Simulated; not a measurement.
The seaborgium ion Sg4+, 102 electrons, occupied as [Rn] 5f14 6d2.

All-electron calculation, Dirac Kohn-Sham, PBE, spin-unpolarised, spherical densities, finite nucleus; open shells fill j = l - 1/2 first; Fermi nuclear charge, rms radius 5.97 fm (estimated from 0.836 A^(1/3) + 0.57 fm). Program: a radial shooting solver on a logarithmic mesh with Libxc functionals.

Energy parts (hartree):
part                        energy
total                  -40742.5186
kinetic                 54953.6888
electron-nucleus      -109723.5334
Hartree                 14654.9749
exchange-correlation     -627.6489

Orbitals (lengths in bohr, moments of r in powers of bohr; r(max) is where P^2 peaks):
| orbital | occ. | eigenvalue (hartree) | <r^4> | <1/r> | <r^2> | r(max) |
|---|---|---|---|---|---|---|
| 1s1/2 | 2 | -6069.394 | 8.828e-08 | 162.6 | 0.0001705 | 0.006081 |
| 2s1/2 | 2 | -1202.134 | 0.00001101 | 42.71 | 0.002446 | 0.03845 |
| 2p1/2 | 2 | -1167.927 | 5.923e-06 | 42.99 | 0.001613 | 0.02596 |
| 2p3/2 | 4 | -875.0085 | 0.00001509 | 26.91 | 0.002764 | 0.03692 |
| 3s1/2 | 2 | -317.8260 | 0.0003930 | 15.19 | 0.01601 | 0.1098 |
| 3p1/2 | 2 | -301.4571 | 0.0003217 | 15.16 | 0.01410 | 0.1004 |
| 3p3/2 | 4 | -231.5363 | 0.0006321 | 10.88 | 0.02008 | 0.1218 |
| 3d3/2 | 4 | -205.8765 | 0.0003853 | 10.79 | 0.01479 | 0.09254 |
| 3d5/2 | 6 | -193.1297 | 0.0004606 | 10.07 | 0.01633 | 0.09793 |
| 4s1/2 | 2 | -88.70936 | 0.007492 | 6.495 | 0.07237 | 0.2432 |
| 4p1/2 | 2 | -80.87588 | 0.007322 | 6.403 | 0.07072 | 0.2377 |
| 4p3/2 | 4 | -61.40746 | 0.01318 | 4.944 | 0.09542 | 0.2774 |
| 4d3/2 | 4 | -49.14296 | 0.01279 | 4.774 | 0.09162 | 0.2636 |
| 4d5/2 | 6 | -45.82430 | 0.01483 | 4.522 | 0.09888 | 0.2741 |
| 4f5/2 | 6 | -29.67796 | 0.01285 | 4.298 | 0.08676 | 0.2262 |
| 4f7/2 | 8 | -28.72571 | 0.01377 | 4.203 | 0.09001 | 0.2307 |
| 5s1/2 | 2 | -22.60331 | 0.1150 | 2.978 | 0.2874 | 0.4890 |
| 5p1/2 | 2 | -19.22913 | 0.1288 | 2.871 | 0.3018 | 0.4958 |
| 5p3/2 | 4 | -13.92423 | 0.2343 | 2.304 | 0.4067 | 0.5726 |
| 5d3/2 | 4 | -8.99964 | 0.3348 | 2.091 | 0.4750 | 0.5984 |
| 5d5/2 | 6 | -8.22870 | 0.3951 | 1.987 | 0.5154 | 0.6214 |
| 5f5/2 | 6 | -2.62605 | 1.310 | 1.546 | 0.8508 | 0.6974 |
| 5f7/2 | 8 | -2.48935 | 1.472 | 1.503 | 0.8984 | 0.7119 |
| 6s1/2 | 2 | -4.77416 | 2.405 | 1.270 | 1.303 | 1.001 |
| 6p1/2 | 2 | -3.67504 | 3.460 | 1.154 | 1.544 | 1.066 |
| 6p3/2 | 4 | -2.73048 | 7.228 | 0.9187 | 2.229 | 1.270 |
| 6d3/2 | 2 | -1.50885 | 22.83 | 0.6878 | 3.847 | 1.580 |
| 6d5/2 | 0 | -1.43144 | 27.40 | 0.6522 | 4.224 | 1.659 |
| 7s1/2 | 0 | -1.43811 | 61.64 | 0.5239 | 6.659 | 2.268 |
| 7p1/2 | 0 | -1.16271 | 100.7 | 0.4614 | 8.496 | 2.559 |
| 7p3/2 | 0 | -0.99406 | 173.0 | 0.3980 | 11.21 | 2.997 |

The highest occupied level is 6d3/2 at -41.058 eV. The density falls to 0.001 e/bohr^3 at r = 3.34 bohr. The electron density at the nucleus is 2.052e+07 e/bohr^3. For comparison, the ionisation energy in NIST's Atomic Spectra Database is 47.2 eV (semi-empirical). In exact Kohn-Sham theory the highest level is minus the ionisation energy, but local and semilocal functionals leave it too shallow, through self-interaction and a potential that decays too fast; potentials with the right tail come closer. Summed over all electrons, <r^2> = 45.58 bohr^2, which gives a Langevin (diamagnetic) susceptibility term of -36.1 x 10^-6 cm^3/mol.

Beside tabulated values, note that spin-unpolarised runs miss the spin-polarisation part of the exchange energy of open shells.

Timing: the run behind this needed 0.29 s of wall time on one thread (processor not recorded).
